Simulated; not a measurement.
C$_{2}$F$_{3}$, charge +1, singlet, geometry from GFN2-xTB (a state made from the parent by changing its charge). Base run: CCSD/aug-cc-pVDZ.

The input:
Input:
```yaml
crystal:
  periodic: [false, false, false]
  atoms:
    - {symbol: F, position_ang: [1.15534573, -0.27859123, 1.65921878]}
    - {symbol: C, position_ang: [0.64791534, -0.21945991, 0.54912857]}
    - {symbol: C, position_ang: [-0.30479253, 0.09007091, -0.33774232]}
    - {symbol: F, position_ang: [-0.22913886, 1.14836299, -1.06021752]}
    - {symbol: F, position_ang: [-1.15495540, -0.78351243, -0.73992543]}
basis:
  gaussian:
    orbitals: aug-cc-pVDZ
total_charge: 1
magnetization: {spin_polarized: false}
correlation: {method: ccsd}
```

Variants of this job, named by their change:

```
change                                                             ΔE vs base (mEh)  MP2 correlation (Eh)  CC correlation without the perturbative part (Eh)  basis functions  core-seconds (rough)
-----------------------------------------------------------------  ----------------  --------------------  -------------------------------------------------  ---------------  --------------------
base                                                                          0.000              -0.83012                                           -0.84715              115                    10
diis_vectors = 2                                                              0.000              -0.83012                                           -0.84716              115                    10
accuracy = high                                                              -0.003              -0.83012                                           -0.84716              115                    30
electrons = all                                                                 ___                   ___                                                ___              115                    10
electrons = outside_noble_gas                                                 0.000              -0.83012                                           -0.84715              115                    10
method = rpa                                                                    ___                     -                                                  -              115                     3
fitting = cc-pVTZ-JKFIT (mean field), cc-pVTZ-RIFIT (correlation)             0.029              -0.83010                                           -0.84723              115                     5
method = bccd                                                                   ___              -0.83012                                                ___              115                    10
diis_vectors = 4                                                              0.000              -0.83012                                           -0.84715              115                     9
reference functional = pbe0                                                   6.367                     -                                           -0.87683              115                    10
```

### Question
Complete the blanks.

### Answer

- electrons = all, ΔE vs base (mEh): -12.209
- electrons = all, MP2 correlation (Eh): -0.84336
- electrons = all, CC correlation without the perturbative part (Eh): -0.85936
- method = rpa, ΔE vs base (mEh): -52.280
- method = bccd, ΔE vs base (mEh): 3.536
- method = bccd, CC correlation without the perturbative part (Eh): -0.84362
